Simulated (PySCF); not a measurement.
Computed XPS line lists of a few unrelated compounds.

Computed, not measured: delta-SCF UKS SCAN, pcX-2 on the ionised atom, pcseg-1 elsewhere, spin-free X2C (PySCF). Geometries: PBE0-D3(BJ)/def2-SVP; isolated species, one conformer each.

Line lists (1s up to Mg, 2p3/2 beyond, nothing for Al; areas count atoms within a level, one atom standing for each set equivalent by bonding):
1. B 1s: 195.99 eV; C 1s: 289.99 (area 2), 290.21 (area 1), 290.90 (area 1), 291.81 (area 1), 292.54 (area 1) eV; O 1s: 537.77 (area 1), 538.79 (area 1) eV
2. C 1s: 289.27 (area 1), 289.54 (area 1), 291.34 (area 1) eV; N 1s: 403.76 eV; Si 2p3/2: 106.36 eV
3. C 1s: 291.06 (area 1), 291.06 (area 2), 291.11 (area 2), 291.94 (area 1) eV; N 1s: 411.58 eV; O 1s: 538.38 eV
4. C 1s: 284.99 (area 1), 285.04 (area 1), 285.18 (area 1), 286.09 (area 1) eV; O 1s: 528.77 eV

Structures:
A. `[SiH3][CH2][Al]([CH3])[NH]C`
B. `O=[N+]([O-])C1=CC=CC=C1`
C. `O(BC1(OC)CCC1)C`
D. `C=C[C@H](C)[O-]`

Question: Which list belongs to which compound?

Answer: 
- 1 = C: no other candidate has this set of levels. B 1s: 195.99 three-coordinate boron; C 1s: 289.99 four-membered-ring carbon (×2), 290.21 four-membered-ring carbon, 290.90 sp3 carbon bound to oxygen, 291.81 methoxy carbon, 292.54 methoxy carbon; O 1s: 537.77 ether oxygen, 538.79 boron-bound oxygen.
- 2 = A: no other candidate has this set of levels. C 1s: 289.27 sp3 carbon bound to silicon, 289.54 methyl carbon, 291.34 N-methyl carbon; N 1s: 403.76 nitrogen bonded to Al, C and H; Si 2p3/2: 106.36 SiH3 silicon.
- 3 = B: no other candidate has this set of levels. C 1s: 291.06 aromatic CH carbon, 291.06 aromatic CH carbon (×2), 291.11 aromatic CH carbon (×2), 291.94 aromatic carbon bearing nitrogen; N 1s: 411.58 nitro nitrogen; O 1s: 538.38 nitro oxygen (×2).
- 4 = D: no other candidate has this set of levels. C 1s: 284.99 terminal =CH2 carbon, 285.04 alkene CH carbon, 285.18 methyl carbon, 286.09 sp3 carbon bound to oxygen; O 1s: 528.77 alkoxide oxygen.

The 2p values aren't plain energy differences: one relaxed spin-free 2p hole is combined with a matrix within the shell (ground-state 2p orbital-energy differences and spin–orbit coupling). 2p3/2, the mean of its two sublevels, lies a third of the splitting below the shell's mean and 2p1/2 two thirds above it; the statistical areas are 2:1. 2 of these hole states are spin-contaminated (⟨S²⟩ up to 0.99, against 0.75; counted from 0.85) and less certain.

Timing: 4 timed runs behind this (inputs of 12 to 22 atoms) took 48 s to 2.6 min of wall time each, on one thread of Arm Neoverse V1 or Arm Neoverse V2 (where recorded). Some hosts were shared, so the times are rough.
